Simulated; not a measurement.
C₂H₄F₄OSn, SMILES `[F][SnH2][O]CC(F)(F)F`. The species carries charge 0 and has multiplicity 1. Sn: def2 effective core potential.

Z-matrix (Å, degrees):
```
Sn
O 1 1.968
F 1 1.914 2 100.9
H 1 1.691 2 109.6 3 -110.8
H 1 1.697 2 109.1 3 111.7
C 2 1.385 1 121.8 3 -135.1
C 6 1.516 2 111.7 1 -73.2
H 6 1.095 2 109.4 1 168.3
H 6 1.100 2 114.0 1 47.6
F 7 1.330 6 112.8 2 -62.3
F 7 1.334 6 111.3 2 175.9
F 7 1.356 6 110.3 2 57.0
```

(1) List the harmonic frequencies (cm⁻¹, unscaled) at PBE0-D4/def2-TZVP. (An estimate is asked.)

(2) Is this a minimum?

(3) Give the ideal-gas thermochemistry at 298.15 K and 1 bar (rigid rotor, harmonic oscillator; point group C1, symmetry number 1).

(4) And at 400, 500, 600, 800 and 1000 K?

## Answers

(1) Computed: 34, 57, 65, 135, 176, 248, 361, 414, 465, 512, 532, 536, 582, 618, 644, 663, 681, 841, 974, 1173, 1178, 1217, 1289, 1326, 1429, 1483, 1980, 2014, 3009, 3085.

(2) Yes, all 30 modes are real.

(3) Zero-point energy 165.8 kJ/mol; H(298) − E = 193.2 kJ/mol; entropy 421.7 J/(mol·K), of which translation 177.1, rotation 125.6, vibration 118.9; G(298) − E = 67.5 kJ/mol. Modes under 100 cm⁻¹ are hindered rotations or soft bends, so the harmonic entropy is rough.

(4) 
```
T (K)  H − E (kJ/mol)  S (J/mol/K)  G − E (kJ/mol)
  400           209.2        467.6            22.2
  500           227.2        507.6           -26.6
  600           246.9        543.5           -79.2
  800           290.1        605.6          -194.3
 1000           337.0        657.8          -320.8
```

Wall-clock times of runs on this molecule (12 atoms): PBE0-D4/def2-TZVP relaxation, 22 s; PBE0-D4/def2-TZVP vibrational analysis, 3 min. They ran on one NVIDIA H100 GPU, with 3 threads (processor not recorded). Some GPUs were shared with other jobs. The program was a development build.
